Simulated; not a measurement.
CH4ClFOSi can be A, `CO[SiH](F)Cl`, or B, `OC(F)([SiH3])Cl`.

Isolated molecules relaxed with PBE0-D4/def2-TZVP; ΔE leaves out vibrations. CBS: MP2 limit from def2 TZ/QZ plus the TZ coupled-cluster correction, frozen cores. Functionals use def2-TZVPP. B3LYP here is the variant with VWN-RPA as its local correlation; programs differ in this. One conformer a species, not always the lowest.

Question: Which isomer does CCSD(T)/CBS put lower? Give the gap. (Estimate.)

Answer: the program gave: A, by 470.0 kJ/mol.

Question: Give E(B) − E(A) in kJ/mol with CCSD/def2-TZVPP, PBE0-D4, CCSD(T)/def2-TZVPP, B2PLYP, PBE-D4, B3LYP, LDA (SPW92). (Best estimate.)

Answer: Computed: CCSD/def2-TZVPP 471.9, PBE0-D4 444.2, CCSD(T)/def2-TZVPP 463.8, B2PLYP 467.9, PBE-D4 423.2, B3LYP 457.5, LDA (SPW92) 416.3. None reverses the order clearly.

Question: Does the order hold for the free energy at 298.15 K (harmonic terms from PBE0-D4)? (An estimate is asked.)

Answer: Computed: Yes: G(B) − G(A) = +454.3 kJ/mol, for one conformer each.

Largest T1 diagnostic: 0.012.

From PBE to PBE0 (25 % exact exchange), in def2-TZVPP and without D4, E(B) − E(A) moves by +20.8 kJ/mol. Leaving LDA and LC-ωPBE aside and taking each functional with its dispersion term where it has one, the values, not all of them listed here, spread over 57.9 kJ/mol, from revPBE-D4 to BHLYP-D4. LDA lies −7.4 kJ/mol from PBE without D4.

Wall times of runs on species here (9 atoms): revPBE-D4/def2-TZVPP single point (2 runs), 0.95 to 1.6 s each; LC-wPBE/def2-TZVPP single point (2 runs), 1.1 to 2.1 s each; PBE0-D4/def2-TZVP relaxation (2 runs), 12 to 24 s each; PBE0-D4/def2-TZVP vibrational analysis (2 runs), 58 to 97 s each. They ran on 4 threads of AMD EPYC 7B13 or Intel Xeon 6975P-C. The hosts were shared, and the program was a development build.
